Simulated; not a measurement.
Reactions of C$_{2}$H$_{8}$BFSi, SMILES `CB([SiH3])CF`.

Gas-phase electronic energies from the program, PBE0-D4/def2-TZVP geometries. CCSD(T)/CBS is the MP2 limit (def2-TZVPP, def2-QZVPP) plus CCSD(T) − MP2 in def2-TZVPP, frozen cores. This one scheme is used for every species. Functionals use def2-TZVPP. def2 core potentials past Kr. For Br, Sn outer-core shells are correlated without core-valence functions, which leaves a few kJ/mol of doubt a bond. Scalar relativity is left out up to krypton. One conformer a species, not always the lowest.

```csv
reaction,B2PLYP (kJ/mol),ωB97X-V (kJ/mol),r2SCAN-D4 (kJ/mol)
`CB([SiH3])CF` + CH₄ → `CCB(C)[SiH3]` + H–F,-24,-24,-23
`CB([SiH3])CF` + `[OH][Al]([Cl])[Br]` → `[SiH3][O][Al]([Cl])[Br]` + `CBCF`,-129,-120,-115
`CB([SiH3])CF` + `CO[SiH](O)F` → `CO[SiH](F)O[SiH3]` + `CBCF`,-124,-116,-112
`CB([SiH3])CF` + `[CH3][AlH][SnH3]` → `[CH3][AlH][SnH2][SiH3]` + `CBCF`,-49,-44,-45
```

(1) Give the CCSD(T)/CBS values in the same order. (An estimate is asked.)

Largest T1 diagnostic: 0.013, for `[CH3][AlH][SnH3]`.

Answers

(1) Computed: -41, -122, -119, -50 kJ/mol.

Wall times of runs on species here: CCSD(T)/def2-TZVPP single point (11 runs), 0.25 s to 10 min each. They ran on 2 to 4 threads of various AMD EPYC, Arm Neoverse and Intel Xeon processors (where recorded), plus one NVIDIA H100 GPU for one of the runs. Some shared hosts and GPUs; development build.
